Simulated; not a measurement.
The numbers below are computed, except where a source is named.
Bh9+, configuration [Rn] 5f12. Code: a radial shooting solver on a logarithmic mesh with Libxc functionals. Model: Dirac Kohn-Sham, PBE, spin-unpolarised, spherical densities, finite nucleus; open shells fill j = l - 1/2 first; Fermi nuclear charge, rms radius 5.97 fm (estimated from 0.836 A^(1/3) + 0.57 fm).

Unscreened Slater integrals over Kohn-Sham orbitals (cm^-1). Large and small components are both included.

integral          value
F0(6p3/2,6p3/2)  155870
F2(6p3/2,6p3/2)   86347
F0(6p3/2,5f7/2)  181110
F2(6p3/2,5f7/2)   74557
G2(6p3/2,5f7/2)   35493
G4(6p3/2,5f7/2)   28710
F0(6p3/2,5f5/2)  181920
F2(6p3/2,5f5/2)   73561
G2(6p3/2,5f5/2)   33598
G4(6p3/2,5f5/2)   27427
F0(6p3/2,6p1/2)  166660
G2(6p3/2,6p1/2)   81444
F0(5f7/2,5f7/2)  248040
F2(5f7/2,5f7/2)  126830
F4(5f7/2,5f7/2)   84562
F6(5f7/2,5f7/2)   62817
F0(5f7/2,5f5/2)  250600
F2(5f7/2,5f5/2)  128040
F4(5f7/2,5f5/2)   85362
G2(5f7/2,5f5/2)  127710
G4(5f7/2,5f5/2)   85178
G6(5f7/2,5f5/2)   63285
F0(5f7/2,6p1/2)  203530
G4(5f7/2,6p1/2)   45173
F0(5f5/2,5f5/2)  253250
F2(5f5/2,5f5/2)  129390
F4(5f5/2,5f5/2)   86290
F0(5f5/2,6p1/2)  204720
G2(5f5/2,6p1/2)   57004
F0(6p1/2,6p1/2)  181830

Time and hardware: the calculation behind this needed 0.24 s of wall time on one thread (processor not recorded).
